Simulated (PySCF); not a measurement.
Species: C7H10GeS.
Cartesian coordinates in Å at the PBE0-D3(BJ)/def2-SVP level; atoms count from 1:
```
atom  x, y, z in Å
C1     3.207    0.467    0.007
S2     2.946   -1.303    0.349
Ge3    1.123   -1.649   -0.873
C4    -0.287   -0.462   -0.242
C5    -1.262    0.022   -1.123
C6    -2.275    0.865   -0.666
C7    -2.317    1.239    0.676
C8    -1.345    0.770    1.560
C9    -0.336   -0.075    1.103
H10    3.462    0.640   -1.048
H11    4.052    0.788    0.631
H12    2.322    1.062    0.276
H13    0.791   -3.137   -0.671
H14    1.389   -1.356   -2.365
H15   -1.235   -0.257   -2.181
H16   -3.031    1.235   -1.363
H17   -3.108    1.903    1.034
H18   -1.373    1.067    2.612
H19    0.435   -0.433    1.793
```

Computed with PySCF at PBE0/pcSseg-1, non-relativistic, on one gas-phase PBE0-D3(BJ)/def2-SVP geometry that isn't relaxed in the solvent. The solvent is an IEF-PCM continuum (cavity from Bondi-type radii × 1.2). Only the electrostatic response of the medium enters. Spin–orbit coupling is left out although an atom past zinc is present.

```csv
run,E − E(gas) (kcal/mol),HOMO (eV),HOMO–LUMO gap (eV),dipole (D)
gas,0.00,-6.78,6.00,2.20
P,-1.88,-6.82,6.07,2.51
Q,-3.53,-6.88,6.14,2.80
```

Problem. The runs were made in benzene and tetrahydrofuran. Which run belongs to which solvent?

Solution. P = benzene, Q = tetrahydrofuran. The dielectric constants are 2.271 (benzene), 7.426 (tetrahydrofuran), and the energy falls further as ε rises. In this model the ground state sees the solvent through ε alone.

Problem. How constant is the ratio of the lowering to (ε − 1)/(2ε + 1)?

Solution. 
```json
{"solvent": "benzene", "(ε − 1)/(2ε + 1)": "0.229", "E − E(gas) (kcal/mol)": "-1.88", "ratio (kcal/mol)": "-8.2", "polarisation term (kcal/mol)": "-1.99"}
{"solvent": "tetrahydrofuran", "(ε − 1)/(2ε + 1)": "0.405", "E − E(gas) (kcal/mol)": "-3.53", "ratio (kcal/mol)": "-8.7", "polarisation term (kcal/mol)": "-3.94"}
```

The ratio changes by +6.2 % in size from benzene to tetrahydrofuran. The polarisation term is half the interaction of the solute with the induced surface charges.

Timing: 3 timed runs behind this (PBE0/pcSseg-1 NMR shielding; inputs of 19 atoms) took 50 to 55 s of wall time each, on one thread of Arm Neoverse V1. The hosts were shared, so the times are rough.
